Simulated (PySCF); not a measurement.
PySCF job for Al2(mu-H)2(Cl)4 (Al2Cl4H2), SMILES [Cl][AlH][Cl].[Cl][AlH][Cl] (of the two monomers; the molecule is their bridged dimer), neutral, multiplicity 1, ωB97X/def2-TZVP. Coordinates come from a PBE0-D3(BJ)/def2-SVP optimisation. The isomer is the one that the SMILES or the coordinates give; other isomers of the formula were not compared.

```python
import numpy as np
from pyscf import gto, scf, dft, lo
from pyscf.data import radii
from pyscf.prop.polarizability import rks as pol

mol = gto.M(
    atom='''
    Al    0.00000000   -0.00000000    1.27794292
    Al    0.00000000    0.00000000   -1.27794292
    H    -1.16815567    0.00000000    0.00000000
    Cl    0.00000000    1.84561948    2.24574214
    Cl    0.00000000   -1.84561951    2.24574210
    H     1.16815567    0.00000000    0.00000000
    Cl    0.00000000    1.84561951   -2.24574210
    Cl    0.00000000   -1.84561948   -2.24574214
    ''',
    basis='def2-TZVP',
    charge=0,
    spin=0,
    symmetry=True,
    max_memory=1600,
    verbose=4,
)
mf = dft.RKS(mol, xc='wb97x').density_fit(auxbasis='def2-universal-jkfit')
mf.grids.level = 3
mf.conv_tol = 1e-10
mf.max_cycle = 100
mf.kernel()
mf.analyze()

# [left out here: the lines that compute and print the populations, bond orders and multipoles]
```

Output:

```
PySCF version 2.14.0

[INPUT] verbose = 4
[INPUT] num. atoms = 8
[INPUT] num. electrons = 96
[INPUT] charge = 0
[INPUT] spin (= nelec alpha-beta = 2S) = 0
[INPUT] symmetry True subgroup None
[INPUT] Mole.unit = angstrom
[INPUT] Symbol           X                Y                Z      unit          X                Y                Z       unit  Magmom
[INPUT]  1 Al     0.000000000000   0.000000000000   1.277942920000 AA    0.000000000000   0.000000000000   2.414962121627 Bohr   0.0
[INPUT]  2 Al     0.000000000000   0.000000000000  -1.277942920000 AA    0.000000000000   0.000000000000  -2.414962121627 Bohr   0.0
[INPUT]  3 H     -1.168155670000   0.000000000000   0.000000000000 AA   -2.207494287158   0.000000000000   0.000000000000 Bohr   0.0
[INPUT]  4 Cl     0.000000000000   1.845619480000   2.245742140000 AA    0.000000000000   3.487715347362   4.243837590995 Bohr   0.0
[INPUT]  5 Cl     0.000000000000  -1.845619510000   2.245742100000 AA    0.000000000000  -3.487715404054   4.243837515406 Bohr   0.0
[INPUT]  6 H      1.168155670000   0.000000000000   0.000000000000 AA    2.207494287158   0.000000000000   0.000000000000 Bohr   0.0
[INPUT]  7 Cl     0.000000000000   1.845619510000  -2.245742100000 AA    0.000000000000   3.487715404054  -4.243837515406 Bohr   0.0
[INPUT]  8 Cl     0.000000000000  -1.845619480000  -2.245742140000 AA    0.000000000000  -3.487715347362  -4.243837590995 Bohr   0.0

nuclear repulsion = 619.72793386032
point group symmetry = D2h
symmetry origin: [ 0.00000000e+00  0.00000000e+00 -1.48029737e-16]
symmetry axis x: [1. 0. 0.]
symmetry axis y: [ 0.00000000e+00  1.00000000e+00 -1.42661305e-09]
symmetry axis z: [0.00000000e+00 1.42661316e-09 1.00000000e+00]
num. orbitals of irrep Ag = 45
num. orbitals of irrep B1g = 16
num. orbitals of irrep B2g = 22
num. orbitals of irrep B3g = 34
num. orbitals of irrep Au = 15
num. orbitals of irrep B1u = 42
num. orbitals of irrep B2u = 35
num. orbitals of irrep B3u = 25
number of shells = 86
[...]
MO #209 (B2u #31), energy= 3.09551663282624 occ= 0
MO #210 (B3g #30), energy= 3.10193249906809 occ= 0
MO #211 (Ag #41), energy= 7.66991900494074 occ= 0
MO #212 (B1u #38), energy= 7.91859147584373 occ= 0
MO #213 (B2g #21), energy= 9.28944093333631 occ= 0
MO #214 (B3u #24), energy= 9.30058864876292 occ= 0
MO #215 (Ag #42), energy= 9.45219576873672 occ= 0
MO #216 (B2u #32), energy= 9.51790482528901 occ= 0
MO #217 (B3g #31), energy= 9.53249633110042 occ= 0
MO #218 (B1u #39), energy= 9.65548006872121 occ= 0
MO #219 (B1g #16), energy= 10.7992970950287 occ= 0
MO #220 (Au #15), energy= 10.8067532036616 occ= 0
MO #221 (B2g #22), energy= 10.8465485693236 occ= 0
MO #222 (B3u #25), energy= 10.8527868204895 occ= 0
MO #223 (B2u #33), energy= 10.853519779956 occ= 0
MO #224 (B1u #40), energy= 10.8750297144053 occ= 0
MO #225 (Ag #43), energy= 10.8857271179502 occ= 0
MO #226 (B3g #32), energy= 10.9137758716277 occ= 0
MO #227 (Ag #44), energy= 11.066247849303 occ= 0
MO #228 (B1u #41), energy= 11.1125591693609 occ= 0
MO #229 (B2u #34), energy= 11.1309180807733 occ= 0
MO #230 (B3g #33), energy= 11.1512512628391 occ= 0
MO #231 (B2u #35), energy= 24.7622702143143 occ= 0
MO #232 (B3g #34), energy= 24.9489956877059 occ= 0
MO #233 (Ag #45), energy= 24.9494424640774 occ= 0
MO #234 (B1u #42), energy= 25.2858615867933 occ= 0
 ** Mulliken pop on meta-lowdin orthogonal AOs  **
 ** Mulliken pop  **
pop of  0 Al 1s           1.99997
pop of  0 Al 2s           1.99953
pop of  0 Al 3s           0.65935
pop of  0 Al 4s           0.00989
pop of  0 Al 5s           0.00032
pop of  0 Al 2px          1.99985
pop of  0 Al 2py          1.99984
pop of  0 Al 2pz          1.99983
pop of  0 Al 3px          0.44634
pop of  0 Al 3py          0.48015
pop of  0 Al 3pz          0.52246
pop of  0 Al 4px          0.00954
pop of  0 Al 4py          0.01373
pop of  0 Al 4pz          0.01190
pop of  0 Al 5px          0.00139
pop of  0 Al 5py          0.00115
pop of  0 Al 5pz          0.00156
pop of  0 Al 6px          0.00011
pop of  0 Al 6py          0.00042
pop of  0 Al 6pz          0.00030
pop of  0 Al 3dxy         0.01113
pop of  0 Al 3dyz         0.00685
pop of  0 Al 3dz^2        0.01013
pop of  0 Al 3dxz         0.01192
pop of  0 Al 3dx2-y2      0.00560
pop of  0 Al 4dxy         0.00059
pop of  0 Al 4dyz         0.00420
pop of  0 Al 4dz^2        0.00152
pop of  0 Al 4dxz         0.00200
pop of  0 Al 4dx2-y2      0.00244
pop of  0 Al 4f-3         0.00102
pop of  0 Al 4f-2         0.00038
pop of  0 Al 4f-1         0.00132
pop of  0 Al 4f+0         0.00232
pop of  0 Al 4f+1         0.00043
pop of  0 Al 4f+2         0.00210
pop of  0 Al 4f+3         0.00131
pop of  1 Al 1s           1.99997
pop of  1 Al 2s           1.99953
pop of  1 Al 3s           0.65935
pop of  1 Al 4s           0.00989
pop of  1 Al 5s           0.00032
pop of  1 Al 2px          1.99985
pop of  1 Al 2py          1.99984
pop of  1 Al 2pz          1.99983
pop of  1 Al 3px          0.44634
pop of  1 Al 3py          0.48015
pop of  1 Al 3pz          0.52246
pop of  1 Al 4px          0.00954
pop of  1 Al 4py          0.01373
pop of  1 Al 4pz          0.01190
pop of  1 Al 5px          0.00139
pop of  1 Al 5py          0.00115
pop of  1 Al 5pz          0.00156
pop of  1 Al 6px          0.00011
pop of  1 Al 6py          0.00042
pop of  1 Al 6pz          0.00030
pop of  1 Al 3dxy         0.01113
pop of  1 Al 3dyz         0.00685
pop of  1 Al 3dz^2        0.01013
pop of  1 Al 3dxz         0.01192
pop of  1 Al 3dx2-y2      0.00560
pop of  1 Al 4dxy         0.00059
pop of  1 Al 4dyz         0.00420
pop of  1 Al 4dz^2        0.00152
pop of  1 Al 4dxz         0.00200
pop of  1 Al 4dx2-y2      0.00244
pop of  1 Al 4f-3         0.00102
pop of  1 Al 4f-2         0.00038
pop of  1 Al 4f-1         0.00132
pop of  1 Al 4f+0         0.00232
pop of  1 Al 4f+1         0.00043
pop of  1 Al 4f+2         0.00210
pop of  1 Al 4f+3         0.00131
pop of  2 H 1s            1.14188
pop of  2 H 2s            0.00293
pop of  2 H 3s            0.00355
pop of  2 H 2px           0.00522
pop of  2 H 2py           0.00018
pop of  2 H 2pz           0.00013
pop of  3 Cl 1s           1.99999
pop of  3 Cl 2s           1.99974
pop of  3 Cl 3s           1.81236
pop of  3 Cl 4s           0.00096
pop of  3 Cl 5s           0.00017
pop of  3 Cl 2px          1.99993
pop of  3 Cl 2py          1.99992
pop of  3 Cl 2pz          1.99993
pop of  3 Cl 3px          1.90428
pop of  3 Cl 3py          1.71300
pop of  3 Cl 3pz          1.85415
pop of  3 Cl 4px          0.00072
pop of  3 Cl 4py          0.00122
pop of  3 Cl 4pz          0.00156
pop of  3 Cl 5px          0.00011
pop of  3 Cl 5py          0.00052
pop of  3 Cl 5pz          0.00019
pop of  3 Cl 6px          0.00006
pop of  3 Cl 6py          0.00011
pop of  3 Cl 6pz          0.00011
pop of  3 Cl 3dxy         0.00321
pop of  3 Cl 3dyz         0.00704
pop of  3 Cl 3dz^2        0.00239
pop of  3 Cl 3dxz         0.00096
pop of  3 Cl 3dx2-y2      0.00590
pop of  3 Cl 4dxy         0.00033
pop of  3 Cl 4dyz         0.00053
pop of  3 Cl 4dz^2        0.00026
pop of  3 Cl 4dxz         0.00011
pop of  3 Cl 4dx2-y2      0.00044
pop of  3 Cl 4f-3         0.00027
pop of  3 Cl 4f-2         0.00014
pop of  3 Cl 4f-1         0.00023
pop of  3 Cl 4f+0         0.00018
pop of  3 Cl 4f+1         0.00000
pop of  3 Cl 4f+2         0.00044
pop of  3 Cl 4f+3         0.00018
pop of  4 Cl 1s           1.99999
pop of  4 Cl 2s           1.99974
pop of  4 Cl 3s           1.81236
pop of  4 Cl 4s           0.00096
pop of  4 Cl 5s           0.00017
pop of  4 Cl 2px          1.99993
pop of  4 Cl 2py          1.99992
pop of  4 Cl 2pz          1.99993
pop of  4 Cl 3px          1.90428
pop of  4 Cl 3py          1.71300
pop of  4 Cl 3pz          1.85415
pop of  4 Cl 4px          0.00072
pop of  4 Cl 4py          0.00122
pop of  4 Cl 4pz          0.00156
pop of  4 Cl 5px          0.00011
pop of  4 Cl 5py          0.00052
pop of  4 Cl 5pz          0.00019
pop of  4 Cl 6px          0.00006
pop of  4 Cl 6py          0.00011
pop of  4 Cl 6pz          0.00011
pop of  4 Cl 3dxy         0.00321
pop of  4 Cl 3dyz         0.00704
pop of  4 Cl 3dz^2        0.00239
pop of  4 Cl 3dxz         0.00096
pop of  4 Cl 3dx2-y2      0.00590
pop of  4 Cl 4dxy         0.00033
pop of  4 Cl 4dyz         0.00053
pop of  4 Cl 4dz^2        0.00026
pop of  4 Cl 4dxz         0.00011
pop of  4 Cl 4dx2-y2      0.00044
pop of  4 Cl 4f-3         0.00027
pop of  4 Cl 4f-2         0.00014
pop of  4 Cl 4f-1         0.00023
pop of  4 Cl 4f+0         0.00018
pop of  4 Cl 4f+1         0.00000
pop of  4 Cl 4f+2         0.00044
pop of  4 Cl 4f+3         0.00018
pop of  5 H 1s            1.14188
pop of  5 H 2s            0.00293
pop of  5 H 3s            0.00355
pop of  5 H 2px           0.00522
pop of  5 H 2py           0.00018
pop of  5 H 2pz           0.00013
pop of  6 Cl 1s           1.99999
pop of  6 Cl 2s           1.99974
pop of  6 Cl 3s           1.81236
pop of  6 Cl 4s           0.00096
pop of  6 Cl 5s           0.00017
pop of  6 Cl 2px          1.99993
pop of  6 Cl 2py          1.99992
pop of  6 Cl 2pz          1.99993
pop of  6 Cl 3px          1.90428
pop of  6 Cl 3py          1.71300
pop of  6 Cl 3pz          1.85415
pop of  6 Cl 4px          0.00072
pop of  6 Cl 4py          0.00122
pop of  6 Cl 4pz          0.00156
pop of  6 Cl 5px          0.00011
pop of  6 Cl 5py          0.00052
pop of  6 Cl 5pz          0.00019
pop of  6 Cl 6px          0.00006
pop of  6 Cl 6py          0.00011
pop of  6 Cl 6pz          0.00011
pop of  6 Cl 3dxy         0.00321
pop of  6 Cl 3dyz         0.00704
pop of  6 Cl 3dz^2        0.00239
pop of  6 Cl 3dxz         0.00096
pop of  6 Cl 3dx2-y2      0.00590
pop of  6 Cl 4dxy         0.00033
pop of  6 Cl 4dyz         0.00053
pop of  6 Cl 4dz^2        0.00026
pop of  6 Cl 4dxz         0.00011
pop of  6 Cl 4dx2-y2      0.00044
pop of  6 Cl 4f-3         0.00027
pop of  6 Cl 4f-2         0.00014
pop of  6 Cl 4f-1         0.00023
pop of  6 Cl 4f+0         0.00018
pop of  6 Cl 4f+1         0.00000
pop of  6 Cl 4f+2         0.00044
pop of  6 Cl 4f+3         0.00018
pop of  7 Cl 1s           1.99999
pop of  7 Cl 2s           1.99974
pop of  7 Cl 3s           1.81236
pop of  7 Cl 4s           0.00096
pop of  7 Cl 5s           0.00017
pop of  7 Cl 2px          1.99993
pop of  7 Cl 2py          1.99992
pop of  7 Cl 2pz          1.99993
pop of  7 Cl 3px          1.90428
pop of  7 Cl 3py          1.71300
pop of  7 Cl 3pz          1.85415
pop of  7 Cl 4px          0.00072
pop of  7 Cl 4py          0.00122
pop of  7 Cl 4pz          0.00156
pop of  7 Cl 5px          0.00011
pop of  7 Cl 5py          0.00052
pop of  7 Cl 5pz          0.00019
pop of  7 Cl 6px          0.00006
pop of  7 Cl 6py          0.00011
pop of  7 Cl 6pz          0.00011
pop of  7 Cl 3dxy         0.00321
pop of  7 Cl 3dyz         0.00704
pop of  7 Cl 3dz^2        0.00239
pop of  7 Cl 3dxz         0.00096
pop of  7 Cl 3dx2-y2      0.00590
pop of  7 Cl 4dxy         0.00033
pop of  7 Cl 4dyz         0.00053
pop of  7 Cl 4dz^2        0.00026
pop of  7 Cl 4dxz         0.00011
pop of  7 Cl 4dx2-y2      0.00044
pop of  7 Cl 4f-3         0.00027
pop of  7 Cl 4f-2         0.00014
pop of  7 Cl 4f-1         0.00023
pop of  7 Cl 4f+0         0.00018
pop of  7 Cl 4f+1         0.00000
pop of  7 Cl 4f+2         0.00044
pop of  7 Cl 4f+3         0.00018
 [note: PySCF takes these on meta-Lowdin orbitals]
 ** Mulliken atomic charges  **
charge of    0Al =      0.77714
charge of    1Al =      0.77714
charge of    2H =     -0.15389
charge of    3Cl =     -0.31163
charge of    4Cl =     -0.31163
charge of    5H =     -0.15389
charge of    6Cl =     -0.31163
charge of    7Cl =     -0.31163
Dipole moment(X, Y, Z, Debye): -0.00000,  0.00000,  0.00000
Mulliken charges [ 0.4819  0.4819 -0.0792 -0.2014 -0.2014 -0.0792 -0.2014 -0.2014] spin [0. 0. 0. 0. 0. 0. 0. 0.]
lowdin charges [-0.748  -0.748   0.0669  0.3405  0.3405  0.0669  0.3405  0.3405] spin [0. 0. 0. 0. 0. 0. 0. 0.]
meta_lowdin charges [ 0.7771  0.7771 -0.1539 -0.3116 -0.3116 -0.1539 -0.3116 -0.3116] spin [0. 0. 0. 0. 0. 0. 0. 0.]
IAO charges [ 0.9178  0.9178 -0.2392 -0.3393 -0.3393 -0.2392 -0.3393 -0.3393] spin [0. 0. 0. 0. 0. 0. 0. 0.]
bond order Al1-Al2: Mayer 0.396, Wiberg (Lowdin) 0.686
bond order Al1-H3: Mayer 0.474, Wiberg (Lowdin) 0.494
bond order Al2-H3: Mayer 0.474, Wiberg (Lowdin) 0.494
bond order Al1-Cl4: Mayer 1.255, Wiberg (Lowdin) 2.018
bond order Al1-Cl5: Mayer 1.255, Wiberg (Lowdin) 2.018
bond order Al1-H6: Mayer 0.474, Wiberg (Lowdin) 0.494
bond order Al2-H6: Mayer 0.474, Wiberg (Lowdin) 0.494
bond order Al2-Cl7: Mayer 1.255, Wiberg (Lowdin) 2.018
bond order Al2-Cl8: Mayer 1.255, Wiberg (Lowdin) 2.018
dipole / D [-0.  0.  0.] traceless quadrupole (Buckingham) / D A [[10.7004 -0.     -0.    ]
 [-0.     -5.6211 -0.    ]
 [-0.     -0.     -5.0793]]
ESP charges [ 0.3996  0.3996 -0.0252 -0.1872 -0.1872 -0.0252 -0.1872 -0.1872]
Isotropic polarizability 92.1572445849
Polarizability anisotropy 34.7915028689
```

The run converged.

Cost: around 2.2 core-minutes (rough).
